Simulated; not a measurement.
Gas-phase electronic energies from the program, PBE0-D4/def2-TZVP geometries. CCSD(T)/CBS adds triple-zeta CCSD(T) − MP2 to the extrapolated MP2 energy (def2 sets, frozen cores). This one scheme is used for every species. Functionals use def2-TZVPP. Elements past krypton have def2 core potentials. For I outer-core shells are correlated without core-valence functions, which leaves a few kJ/mol of doubt a bond. Each species was taken in one conformer, which may not be the lowest.

`N[SiH2]I` + CH₃SH → `CS[SiH2]I` + NH₃  (ligand exchange at the Si–N bond)

`N[SiH2]I`:

```xyz
7

N    -0.886   -0.642    0.313
Si    0.465    0.384    0.152
I     1.298    0.688   -2.152
H    -1.787   -0.332   -0.017
H    -0.776   -1.634    0.176
H     1.595   -0.200    0.907
H     0.092    1.736    0.620
```

CH₃SH:

Cartesian coordinates in Å:
```
C 0.326 0.165 0.328
S -0.792 -1.051 -0.403
H 1.126 0.437 -0.359
H 0.768 -0.316 1.201
H -0.210 1.055 0.656
H -1.217 -0.291 -1.424
```

`CS[SiH2]I`:

Z-matrix (Å, degrees):
```
C
S 1 1.815
H 1 1.089 2 106.5
H 1 1.090 2 111.1 3 -118.8
H 1 1.090 2 110.6 3 118.6
Si 2 2.109 1 99.9 3 178.6
I 6 2.451 2 112.6 1 62.7
H 6 1.479 2 106.7 1 -178.1
H 6 1.483 2 111.5 1 -55.5
```

NH₃:

Z-matrix (Å, degrees):
```
N
H 1 1.013
H 1 1.013 2 107.1
H 1 1.013 2 107.1 3 -114.5
```

| level | ΔE (kJ/mol) |
| --- | --- |
| CAM-B3LYP-D4 | 1.5 |
| SCS-MP2/def2-TZVPP | -3.2 |

(1) What does CCSD(T)/CBS give? (Estimate.)

(2) What do rigid-rotor, harmonic-oscillator terms from PBE0-D4/def2-TZVP frequencies (298.15 K, 1 bar) make of the CCSD(T)/CBS value? (Estimate.)

Largest T1 diagnostic among the species: 0.009.

## Answers

(1) The calculation gave: -9.0 kJ/mol. The listed levels differ from it by 10.5, 5.8 kJ/mol.

(2) The calculation gave: ΔZPE = +3.9 kJ/mol, ΔH = -2.5 kJ/mol, ΔS = -13 J/(mol·K), ΔG = +1.4 kJ/mol.

The D4 term adds −9.1 kJ/mol with B3LYP and −5.1 kJ/mol with PBE0; it sums over pairs of atoms, weighted by their polarisabilities, and B3LYP, whose exchange is more repulsive, gets the larger term. Leaving LDA and LC-ωPBE aside and taking each functional with its dispersion term where it has one, the values, not all of them listed here, spread over 18.0 kJ/mol, from revPBE-D4 to CAM-B3LYP-D4. At CCSD(T), def2-SVP lies +8.2 kJ/mol from the extrapolated value and def2-TZVPP +4.2 kJ/mol.

B3LYP here is the variant with VWN-RPA as its local correlation; programs differ in this.

CCSD(T)/CBS has its own doubt, a few kJ/mol and more with outer-core shells, so smaller differences from it don't rank the levels.

Wall-clock times of runs on species here (4 to 9 atoms): revPBE-D4/def2-TZVPP single point (4 runs), 0.3 to 2 s each; LC-wPBE/def2-TZVPP single point (4 runs), 0.4 to 2.6 s each; PBE-D4/def2-TZVPP single point (4 runs), 0.4 to 2.5 s each; CAM-B3LYP-D4/def2-TZVPP single point (4 runs), 0.45 to 3.4 s each; PBE0-D4/def2-TZVP relaxation (4 runs), 2.4 to 26 s each; PBE0-D4/def2-TZVP vibrational analysis (4 runs), 7.5 s to 2.2 min each. They ran on 2 to 4 threads of various AMD EPYC, Arm Neoverse and Intel Xeon processors (where recorded). Some hosts were shared, and the program was a development build.
